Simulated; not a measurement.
Results of a calculation; reference values are marked as such.
Kr3+, configuration [Ar] 3d10 4s2 4p3.

Code: a radial shooting solver on a logarithmic mesh with Libxc functionals. Model: Dirac Kohn-Sham, PBEsol, spin-unpolarised, spherical densities, finite nucleus; open shells fill j = l - 1/2 first; Fermi nuclear charge, rms radius 4.1884 fm.

Energy parts (eV):
part                       energy
total                  -75807.875
kinetic                 77846.742
electron-nucleus      -181927.833
Hartree                 30818.871
exchange-correlation    -2545.654

Orbitals (lengths in bohr, moments of r in powers of bohr; r(90%) holds 90 % of the orbital's charge):
1s1/2: occ. 2; eigenvalue (eV) -14183.94; r(90%) 0.0742; small-component weight 1.71e-02
2s1/2: occ. 2; eigenvalue (eV) -1902.863; r(90%) 0.284; small-component weight 3.39e-03
2p1/2: occ. 2; eigenvalue (eV) -1724.007; r(90%) 0.258; small-component weight 3.39e-03
2p3/2: occ. 4; eigenvalue (eV) -1670.228; r(90%) 0.263; small-component weight 3.30e-03
3s1/2: occ. 2; eigenvalue (eV) -303.6271; r(90%) 0.789; small-component weight 8.30e-04
3p1/2: occ. 2; eigenvalue (eV) -240.4586; r(90%) 0.813; small-component weight 7.79e-04
3p3/2: occ. 4; eigenvalue (eV) -232.5287; r(90%) 0.829; small-component weight 7.57e-04
3d3/2: occ. 4; eigenvalue (eV) -122.2894; r(90%) 0.902; small-component weight 6.39e-04
3d5/2: occ. 6; eigenvalue (eV) -120.9800; r(90%) 0.909; small-component weight 6.32e-04
4s1/2: occ. 2; eigenvalue (eV) -59.0049; r(90%) 2.14; small-component weight 1.53e-04
4p1/2: occ. 2; eigenvalue (eV) -43.8539; r(90%) 2.43; small-component weight 1.23e-04
4p3/2: occ. 1; eigenvalue (eV) -42.9565; r(90%) 2.47; small-component weight 1.20e-04
4d3/2: occ. 0; eigenvalue (eV) -22.1515; r(90%) 3.52; small-component weight 6.62e-05
4d5/2: occ. 0; eigenvalue (eV) -22.0662; r(90%) 3.53; small-component weight 6.58e-05
5s1/2: occ. 0; eigenvalue (eV) -20.0884; r(90%) 4.78; small-component weight 4.22e-05

The highest occupied level is 4p3/2 at -42.956 eV. Summed over all electrons, <r^2> = 20.94 bohr^2, which gives a Langevin (diamagnetic) susceptibility term of -16.6 x 10^-6 cm^3/mol. The density falls to 0.001 e/bohr^3 at r = 3.25 bohr.

Run time: the calculation behind this took 0.11 s of wall time on one thread of Arm Neoverse V2. The host was shared with other jobs, which can slow a run.
